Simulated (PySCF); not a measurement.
Compound: C₆H₈NSi (doublet state).
Cartesian coordinates in Å at the GFN2-xTB level; atoms count from 1:
```xyz
16
C6H8NSi angstrom
C     -3.0757    0.2179    0.1309
C     -2.1710   -0.6862    0.4863
C     -0.7380   -0.5486    0.3138
N      0.0683   -1.4985    0.7010
C      1.4055   -1.0930    0.4063
C      1.3019    0.2814   -0.2310
Si     2.6981    1.2754   -0.8033
C     -0.0446    0.5641   -0.2638
H     -2.8053    1.1545   -0.3273
H     -4.1283    0.0541    0.2888
H     -2.4711   -1.6186    0.9447
H      1.8689   -1.8271   -0.2613
H      1.9950   -1.0838    1.3289
H      4.0561    0.7914   -0.6390
H      2.5310    2.5677   -1.4386
H     -0.4985    1.4580   -0.6478
```

The hyperfine couplings belong to this conformer and change with its torsions.

Identity: `C1=C([SiH2])CN=C1C=C` [radical].

The calculation used UKS B3LYP, pcH-1 on C H N Si, non-relativistic, mean-field spin-orbit, GIAO in PySCF 2.14.0. The structure is a single GFN2-xTB conformer in the gas phase; no vibrational or solvent corrections. The geometry wasn't refined by DFT: couplings that depend on bond lengths, twists or pyramidal angles can differ widely from those at the functional's own minimum, by a factor of two or more for some ions and for spin on atoms past the first row. Stability of the SCF solution: not tested. ⟨S²⟩ is 0.777 where a pure state has 0.75.

What is the g tensor, term by term?

| Δg (ppm) | 1 | 2 | 3 |
| --- | --- | --- | --- |
| relativistic mass correction | -141 | -141 | -141 |
| gauge correction | -4 | 31 | 34 |
| orbital Zeeman/spin–orbit | 7 | 1661 | 2902 |
| total | -138 | 1550 | 2794 |

So g = 2.00218, 2.00387, 2.00511 and g_iso = 2.00372; the tensor is rhombic: the two nearest values differ by 42 % of g3 − g1. Axes: g2 points within 10° of the C8–H16 bond and g3 points within 5° of the C6–Si7 bond.

What are the electron Larmor frequencies g μB B/h along the three axes at 340 mT?

9.5278, 9.5359, 9.5418 GHz for g1, g2 and g3, a range of 14.0 MHz.

What effective moment and Curie constant follow for a powder?

With the mean of g² = 4.0149 and S(S+1) = 0.75: μ_eff = √(⟨g²⟩S(S+1)) = 1.735 μB and χT = 0.12505·⟨g²⟩·S(S+1) = 0.377 cm³ K/mol (cgs; spin-Hamiltonian part alone).

How much does each term add to the isotropic shift?

The orbital-Zeeman/spin–orbit term 1523, the mass correction -141 and the gauge correction 20 ppm, for a total of 1402 ppm. The orbital-Zeeman/spin–orbit term is the largest in size. The mass correction is the same along every axis, so the anisotropy comes from the other two: their spans along these axes are 38 (gauge) and 2895 ppm (orbital Zeeman/spin–orbit).

In a frozen sample, at which fields do the three g values resonate at 9.5, 34, 94 and 263 GHz (hyperfine left aside), and which band first spreads them over more than twice a line width of 1.0 mT?

| band | GHz | B(g3) mT | B(g2) mT | B(g1) mT | spread mT |
| --- | --- | --- | --- | --- | --- |
| X | 9.5 | 338.51 | 338.72 | 339.01 | 0.50 |
| Q | 34.0 | 1211.51 | 1212.27 | 1213.29 | 1.77 |
| W | 94.0 | 3349.48 | 3351.56 | 3354.39 | 4.91 |
| J | 263.0 | 9371.42 | 9377.24 | 9385.14 | 13.73 |

The spread grows in proportion to the frequency. W band is the first where it exceeds 2.0 mT.

The Mulliken spin populations are largest on Si7 (+0.88), C8 (+0.31), C6 (-0.19) and N4 (+0.19). Three atoms exceed +0.15. The angles at Si7 add up to 360.0°, so it is planar; its axial dipolar tensor and the negative couplings of its protons fit spin in a p orbital normal to that plane.

The HOMO–LUMO gaps are 3.43 eV among the α and 4.22 eV among the β orbitals.

Hardware: one thread of an Arm Neoverse V1, on a shared host. Cost: 1.8 min wall (grids of density and orbitals included), 0.96 GiB resident at most.
